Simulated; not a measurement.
Gas-phase electronic energies from the program, PBE0-D4/def2-TZVP geometries. CBS: MP2 limit from def2 TZ/QZ plus the TZ coupled-cluster correction, frozen cores. This one scheme is used for every species. DFT in def2-TZVPP. B3LYP here is the variant with VWN-RPA as its local correlation; programs differ in this. One conformer a species, not always the lowest.

`CS[SiH](N)[SiH3]` + HCl → `N[SiH]([SiH3])Cl` + CH₃SH  (ligand exchange at the Si–S bond)

`CS[SiH](N)[SiH3]`:

Z-matrix (Å, degrees):
```
C
S 1 1.816
H 1 1.089 2 111.0
H 1 1.089 2 110.4 3 122.2
H 1 1.090 2 107.0 3 -119.0
Si 2 2.128 1 100.5 3 -75.6
Si 6 2.344 2 112.1 1 62.0
N 6 1.717 2 110.2 1 -57.3
H 6 1.492 2 101.4 1 179.5
H 7 1.489 6 110.7 2 -46.5
H 7 1.491 6 111.4 2 -166.3
H 7 1.487 6 109.8 2 73.4
H 8 1.008 6 121.0 2 -59.3
H 8 1.007 6 120.8 2 150.8
```

HCl:

Cartesian coordinates in Å:
```
Cl -0.441 -0.353 0.300
H 0.441 0.353 -0.300
```

`N[SiH]([SiH3])Cl`:

Cartesian coordinates in Å:
```
N -0.188 -0.965 -1.492
Si -0.123 0.517 -0.652
Si -0.010 0.105 1.645
Cl 1.530 1.700 -1.110
H 0.453 -1.709 -1.267
H -0.441 -0.987 -2.468
H -1.298 1.313 -1.080
H 0.227 1.373 2.383
H 1.120 -0.829 1.910
H -1.269 -0.519 2.131
```

CH₃SH:

```xyz
6

C    -0.021    0.141   -0.470
S    -0.526   -0.812    0.978
H    -0.157    1.210   -0.313
H    -0.672   -0.176   -1.284
H     1.011   -0.071   -0.749
H     0.365   -0.293    1.837
```

CCSD(T)/CBS gives -0.43 eV.

Q: Another level gave -0.45 eV. Which?
A. PBE0-D4/def2-TZVPP
B. HF/def2-TZVPP
C. B3LYP/def2-TZVPP
D. PBE/def2-TZVPP

A: D. PBE -0.45, B3LYP -0.55, HF/def2-TZVPP -0.64, PBE0-D4 -0.41 eV.

Largest T1 diagnostic among the species: 0.012.

In def2-TZVPP, CCSD(T) changes the Hartree–Fock value by +0.22 eV (the triples alone add +0.04 eV) and MP2 changes it by +0.22 eV. The D4 term adds +0.11 eV with B3LYP and +0.06 eV with PBE0; it sums over pairs of atoms, weighted by their polarisabilities, and B3LYP, whose exchange is more repulsive, gets the larger term.

CCSD(T)/CBS has its own doubt, a few kJ/mol and more with outer-core shells, so smaller differences from it don't rank the levels.

Wall-clock times of runs on species here (2 to 14 atoms): PBE0-D4/def2-TZVPP single point (4 runs), 0.2 to 5.5 s each on 2 to 4 threads, plus one NVIDIA H100 GPU for one of the runs; CCSD(T)/def2-TZVPP single point (4 runs), 0.25 s to 2.7 min each on 2 to 4 threads, plus one NVIDIA H100 GPU for one of the runs; PBE0-D4/def2-TZVP vibrational analysis (3 runs), 1.5 s to 3.4 min each on 2 to 4 threads; PBE0-D4/def2-TZVP relaxation (4 runs), 0.65 to 60 s each on 2 to 4 threads, plus one NVIDIA H100 GPU for one of the runs. They ran on AMD EPYC 7R13 or Intel Xeon 6975P-C (where recorded). Some hosts and some GPUs were shared with other jobs. The program was a development build.
